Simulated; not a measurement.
Reactions of CH₆AlFGe, SMILES `F[CH2][AlH][GeH3]`.

Isolated molecules relaxed with PBE0-D4/def2-TZVP; ΔE leaves out vibrations. CBS: MP2 limit from def2 TZ/QZ plus the TZ coupled-cluster correction, frozen cores. This one scheme is used for every species. DFT in def2-TZVPP. Elements past krypton have def2 core potentials. For Ga, Ge, In outer-core shells are correlated without core-valence functions, which leaves a few kJ/mol of doubt a bond. Scalar relativity is left out up to krypton. One conformer a species, not always the lowest.

| reaction | PBE0-D4 (kJ/mol) | CCSD(T)/CBS(def2) (kJ/mol) |
| --- | --- | --- |
| `F[CH2][AlH][GeH3]` + `[CH3][Ga]([CH3])[NH2]` → `[CH3][AlH][GeH3]` + `[CH3][Ga]([NH2])[CH2]F` | -5 | -3 |
| `F[CH2][AlH][GeH3]` + `BN` → `B[NH][GeH3]` + `F[CH2][AlH2]` | 46 | 34 |
| `F[CH2][AlH][GeH3]` + `O=C=N[SiH3]` → `F[CH2][AlH][SiH3]` + `O=C=[N][GeH3]` | 66 | 69 |
| `F[CH2][AlH][GeH3]` + `[F][InH][Cl]` → `F[CH2][AlH][F]` + `[Cl][InH][GeH3]` | -149 | -155 |
| `F[CH2][AlH][GeH3]` + `CC1BOB1` → `[GeH3][CH]1BOB1` + `[CH3][AlH][CH2]F` | -20 | -31 |
| `F[CH2][AlH][GeH3]` + `C#CC=C` → `C#[C][AlH][GeH3]` + `C=CCF` | -62 | -73 |
| `F[CH2][AlH][GeH3]` + `[OH][GeH2][F]` → `[F][GeH2][O][GeH3]` + `F[CH2][AlH2]` | 13 | 1 |
| `F[CH2][AlH][GeH3]` + `CCC#CF` → `FC#C[CH2][GeH3]` + `[CH3][AlH][CH2]F` | 8 | 2 |
| `F[CH2][AlH][GeH3]` + `CC(=O)O` → `CC(=O)[O][GeH3]` + `F[CH2][AlH2]` | 13 | 1 |
| `F[CH2][AlH][GeH3]` + `[CH3][Al]([OH])[F]` → `[CH3][Al]([F])[O][GeH3]` + `F[CH2][AlH2]` | 10 | 0 |

Largest T1 diagnostic: 0.016, for `O=C=N[SiH3]`.

Wall-clock times of runs on species here (4 to 12 atoms): PBE0-D4/def2-TZVPP single point (27 runs), 0.65 to 6.5 s each; PBE0-D4/def2-TZVP vibrational analysis (22 runs), 9 s to 3.4 min each. They ran on 2 to 4 threads of various AMD EPYC, Arm Neoverse and Intel Xeon processors (where recorded). Some hosts were shared, so the times are rough. The program was a development build.
